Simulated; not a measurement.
Reactions of `O[BH][GeH3]`.

Isolated molecules relaxed with PBE0-D4/def2-TZVP; ΔE leaves out vibrations. CBS: MP2 limit from def2 TZ/QZ plus the TZ coupled-cluster correction, frozen cores. This one scheme is used for every species. For Ge outer-core shells are correlated without core-valence functions, which leaves a few kJ/mol of doubt a bond. Scalar relativity is left out up to krypton. Each species was taken in one conformer, which may not be the lowest.

```json
{"reaction": "`O[BH][GeH3]` + H–F → `OBF` + GeH₄", "CCSD(T)/CBS(def2) (kJ/mol)": "?"}
{"reaction": "`O[BH][GeH3]` + `C[SiH2][SiH2][SiH2]F` → `OB[SiH2][SiH2]F` + `C[SiH2][GeH3]`", "CCSD(T)/CBS(def2) (kJ/mol)": "?"}
{"reaction": "`O[BH][GeH3]` → `BO` + `[GeH2]`", "CCSD(T)/CBS(def2) (kJ/mol)": "159"}
{"reaction": "`O[BH][GeH3]` + `CSC(C)S` → `CS[BH][GeH3]` + `CC(O)S`", "CCSD(T)/CBS(def2) (kJ/mol)": "?"}
{"reaction": "`O[BH][GeH3]` + `CNCOC` → `CN[BH][GeH3]` + `COCO`", "CCSD(T)/CBS(def2) (kJ/mol)": "-5"}
{"reaction": "`O[BH][GeH3]` + `BCC(F)Cl` → `OBC(F)Cl` + `B[CH2][GeH3]`", "CCSD(T)/CBS(def2) (kJ/mol)": "-48"}
{"reaction": "`O[BH][GeH3]` → `B[O][GeH3]`", "CCSD(T)/CBS(def2) (kJ/mol)": "-32"}
{"reaction": "`O[BH][GeH3]` + `N[SiH]1SS1` → `OB[SiH]1SS1` + `[NH2][GeH3]`", "CCSD(T)/CBS(def2) (kJ/mol)": "71"}
{"reaction": "`O[BH][GeH3]` + `O[SiH3]` → `O[SiH2][BH][GeH3]` + H₂O", "CCSD(T)/CBS(def2) (kJ/mol)": "151"}
```

(1) Fill in the missing values. (An estimate is asked.)

Largest T1 diagnostic: 0.015, for `OB[SiH]1SS1`.

## Answers

(1) The program gave: `O[BH][GeH3]` + H–F → `OBF` + GeH₄: -160.5 kJ/mol; `O[BH][GeH3]` + `C[SiH2][SiH2][SiH2]F` → `OB[SiH2][SiH2]F` + `C[SiH2][GeH3]`: -6.5 kJ/mol; `O[BH][GeH3]` + `CSC(C)S` → `CS[BH][GeH3]` + `CC(O)S`: +64.2 kJ/mol.

Wall-clock times of runs on species here (2 to 14 atoms): PBE0-D4/def2-TZVP relaxation (25 runs), 0.76 s to 2.6 min each on 2 to 4 threads, plus one NVIDIA H100 GPU for one of the runs; PBE0-D4/def2-TZVP vibrational analysis (18 runs), 0.8 s to 2.7 min each on 2 to 4 threads. They ran on various AMD EPYC, Arm Neoverse and Intel Xeon processors (where recorded). Some hosts and some GPUs were shared, and the program was a development build.
